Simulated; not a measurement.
Species: Ra+. Configuration: [Rn] 7s1. Method: Dirac Kohn-Sham, PBE, spin-unpolarised, spherical densities, finite nucleus; Fermi nuclear charge, rms radius 5.7211 fm; computed with a radial shooting solver on a logarithmic mesh with Libxc functionals.

Normalised radial functions P(r) = r R(r) (large component), r in bohr:

```
   r/bohr * 5d5/2, o 6s1/2, + 6p1/2 (the largest magnitude, 1.07, reaches the edge; | marks zero, & curves that meet)
 0.003305                             *+ o
 0.005341                             *+ o
 0.008632                             * +o
  0.01395                             *o +
  0.02254                           o |*  +
  0.03643                         o   |  +*
  0.05888                           o +       *
  0.09592                        +    |    o     *
    0.155                            +|  &
   0.2505               *     o       |      +
   0.4048                     *      +| o
   0.6542                  +          |           o        *
    1.057                o            |       +                  *
    1.709      o                      |         *           +
    2.761                     o       |*         +
    4.463                            o* +
    7.212                             &
    11.65                             &
```

5d5/2: eigenvalue -72.259 eV, 2 radial nodes at r = 0.168, 0.467 bohr, <r> = 1.01 bohr, 90 % of the charge inside 1.48 bohr. 6s1/2: eigenvalue -40.358 eV, 5 radial nodes at r = 0.0167, 0.0679, 0.175, 0.387, 0.859 bohr, <r> = 1.68 bohr, 90 % of the charge inside 2.39 bohr. 6p1/2: eigenvalue -26.356 eV, 4 radial nodes at r = 0.0564, 0.166, 0.391, 0.909 bohr, <r> = 1.91 bohr, 90 % of the charge inside 2.76 bohr.

The calculation behind this took 0.19 s of wall time on one thread (processor not recorded).
